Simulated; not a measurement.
Reactions of CH$_{6}$AlBrSi (`[CH3][Al]([SiH3])[Br]`).

Computed with an electronic-structure code on PBE0-D4/def2-TZVP structures; ΔE is electronic, products minus reactants. CCSD(T)/CBS is the MP2 limit (def2-TZVPP, def2-QZVPP) plus CCSD(T) − MP2 in def2-TZVPP, frozen cores. This one scheme is used for every species. Double bonds are as drawn, so ΔE can hold a change between cis and trans. For Br outer-core shells are correlated without core-valence functions, which leaves a few kJ/mol of doubt a bond. Scalar relativity is left out up to krypton. Each species was taken in one conformer, which may not be the lowest.

| reaction | HF/CBS(def2) (eV) |
| --- | --- |
| `[CH3][Al]([SiH3])[Br]` + H₂S → `[CH3][Al]([SH])[Br]` + SiH₄ | -1.25 |
| `[CH3][Al]([SiH3])[Br]` + `C1NCS1` → `[SiH3]C1NCS1` + `[CH3][AlH][Br]` | 0.25 |
| `[CH3][Al]([SiH3])[Br]` + `FC1NCO1` → `FC1OCN1[SiH3]` + `[CH3][AlH][Br]` | -0.57 |
| `[CH3][Al]([SiH3])[Br]` + `O=C[SiH2]Cl` → `O=C[SiH2][SiH3]` + `[CH3][Al]([Cl])[Br]` | -0.70 |
| `[CH3][Al]([SiH3])[Br]` + `CC1(F)C=C1` → `[CH3][AlH][Br]` + `CC1(F)C=C1[SiH3]` | -0.25 |
| `[CH3][Al]([SiH3])[Br]` → `[SiH3][CH2][AlH][Br]` | -0.07 |
| `[CH3][Al]([SiH3])[Br]` + `[SiH3]C#CS` → `[SiH3]C#CS[SiH3]` + `[CH3][AlH][Br]` | -0.61 |
| `[CH3][Al]([SiH3])[Br]` + `CN[SiH](C)O` → `C[NH][Al]([CH3])[SiH3]` + `C[SiH](O)Br` | 0.48 |
| `[CH3][Al]([SiH3])[Br]` + `CC(C)[NH][AlH2]` → `C[CH](C)[Al]([CH3])[Br]` + `[AlH2][NH][SiH3]` | -0.98 |
| `[CH3][Al]([SiH3])[Br]` + `N/C=C(/F)S` → `[CH3][Al]([NH2])[Br]` + `F/C(S)=C\[SiH3]` | -1.65 |

**Question.** Give the CCSD(T)/CBS values in the same order. (Best estimate.)

**Answer.** The calculation gave: -1.17, 0.20, -0.41, -0.70, -0.15, -0.01, -0.54, 0.36, -0.93, -1.58 eV.

Largest T1 diagnostic: 0.016, for `O=C[SiH2][SiH3]`.

Wall-clock times of runs on species here (3 to 16 atoms): PBE0-D4/def2-TZVPP single point (26 runs), 0.25 to 6.5 s each on 2 to 4 threads, plus one NVIDIA H100 GPU for one of the runs; CCSD(T)/def2-TZVPP single point (26 runs), 0.3 s to 23 min each on 2 to 4 threads, plus one NVIDIA H100 GPU for 2 of the runs. They ran on various AMD EPYC, Arm Neoverse and Intel Xeon processors (where recorded). Some hosts and some GPUs were shared with other jobs. The program was a development build.
